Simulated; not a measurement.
Consider the ligand exchange at a Ge–S bond: `[SH][Ge][Cl]` + `CC(C)(C)O` → `CC(C)(C)[O][Ge][Cl]` + H₂S.

Isolated molecules relaxed with PBE0-D4/def2-TZVP; ΔE leaves out vibrations. CCSD(T)/CBS adds triple-zeta CCSD(T) − MP2 to the extrapolated MP2 energy (def2 sets, frozen cores). This one scheme is used for every species. DFT in def2-TZVPP. For Ge outer-core shells are correlated without core-valence functions, which leaves a few kJ/mol of doubt a bond. Scalar relativity is left out up to krypton. One conformer a species, not always the lowest.

```tsv
species	r2SCAN0 energy (Eh)
`[SH][Ge][Cl]`	-2935.99848
`CC(C)(C)O`	-233.60857
`CC(C)(C)[O][Ge][Cl]`	-2770.23224
H₂S	-399.36997
```

(1) Work out ΔE.

Largest T1 diagnostic among the species: 0.014.

## Answers

(1) ΔE = (-2770.23224) + (-399.36997) − (-2935.99848) − (-233.60857) = 0.00484 Eh = +12.7 kJ/mol. CCSD(T)/CBS gives +0.3 kJ/mol.

At CCSD(T), def2-SVP lies −12.0 kJ/mol from the extrapolated value and def2-TZVPP −3.6 kJ/mol. From r2SCAN to r2SCAN0 (25 % exact exchange), in def2-TZVPP and without D4, ΔE moves by +3.4 kJ/mol.

Wall-clock times of runs on species here: PBE0-D4/def2-TZVP vibrational analysis (3 runs), 2.9 s to 2.3 min each. They ran on 2 to 4 threads of AMD EPYC 7R13 or Arm Neoverse V2 (where recorded), plus one NVIDIA H100 GPU for one of the runs. Some shared hosts and GPUs; development build.
